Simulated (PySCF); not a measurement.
Compound: In(CNMe)H3, C2H6InN.
Cartesian coordinates in Å at the PBE0-D3(BJ)/def2-SVP level; atoms count from 1:
```
atom  x, y, z in Å
In1   -0.0002    0.0057   -2.6408
C2    -0.0055    0.0003   -0.2293
N3    -0.0015   -0.0021    0.9329
C4     0.0011   -0.0049    2.3408
H5    -1.0330   -0.0160    2.7130
H6     0.5101    0.8955    2.7123
H7     0.5279   -0.8966    2.7087
H8     1.7298    0.0073   -2.8375
H9    -0.8658    1.5021   -2.8462
H10   -0.8629   -1.4913   -2.8537
```

Theory: PySCF 2.14.0, PBE0-D3(BJ)/def2-SVP geometry optimisation, gas phase, def2 core potentials past Kr.

(1) Which atoms are bound to In1, and at what distances?

(2) List the angles at In1.

(3) Describe the arrangement about In1 in numbers.

(4) What are the other bond lengths?

(5) Give some angles away from the centre.

(6) What are the rotational constants (commonest isotopes, rigid rotor)?

Answers

(1) 4 atoms: H10 1.741 Å, H9 1.741 Å, H8 1.741 Å, C2 2.411 Å. The nearest atom not counted as bound is N3, at 3.57 Å.

(2) 
```csv
angle,degrees,distance of the outer atoms (Å)
H8–In1–H9,118.7,3.00
H8–In1–H10,118.6,2.99
H9–In1–H10,118.6,2.99
C2–In1–H10,96.9,3.14
C2–In1–H9,96.8,3.14
C2–In1–H8,96.6,3.13
```

(3) Angles from 96.6° to 118.7°; τ4 = (360° − α − β)/141° = 0.87 with α and β the two widest (0 for a square, 1 for a tetrahedron).

(4) C2–N3 1.162 Å; N3–C4 1.408 Å; C4–H5, C4–H6, C4–H7 1.099 Å.

(5) In1–C2–N3 179.7°, C2–N3–C4 179.9°.

(6) A = 41175, B = 1033, C = 1033 MHz: a prolate symmetric top.

Point group: C3v (every atom within 0.08 Å of its image). Charge 0, singlet. Not checked by PBE0-D3(BJ)/def2-SVP frequencies.

The PBE0-D3(BJ)/def2-SVP geometry optimisation behind this (10 atoms in its input) took 24 s on one thread (processor not recorded).
